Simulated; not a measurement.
The numbers below are computed, except where a source is named.
All-electron atom: Lu4+ in [Xe] 4f13. Level of theory: Dirac Kohn-Sham, AM05, spin-unpolarised, spherical densities, point nucleus; open shells fill j = l - 1/2 first (a radial shooting solver on a logarithmic mesh with Libxc functionals).

Radial electron density D(r) = 4 pi r^2 rho(r):

```
   r/bohr * D(r) (the largest magnitude, 128, reaches the edge; | marks zero)
  0.00282 |            *
 0.003731 |                 *
 0.004897 |                       *
 0.006479 |                              *
 0.008505 |                                     *
  0.01125 |                                         *
  0.01489 |                                         *
  0.01954 |                                       *
  0.02586 |                                     *
  0.03394 |                                        *
  0.04491 |                                                 *
  0.05942 |                                                      *
  0.07799 |                                                 *
   0.1032 |                                         *
   0.1355 |                                             *
   0.1792 |                                                *
   0.2371 |                                  *
   0.3113 |                       *
   0.4118 |                           *
   0.5406 |                        *
   0.7153 |             *
   0.9464 |       *
    1.242 |    *
    1.644 | *
    2.157 |*
    2.854 *
    3.777 *
```

D(r) has 4 maxima, at r = 0.0133, 0.0594, 0.165, 0.446 bohr, and minima at 0.0259, 0.107, 0.316 bohr, inside which lie 2.02, 11.10, 29.82 electrons.

Time and hardware: the run behind this took 0.15 s on one thread (processor not recorded).
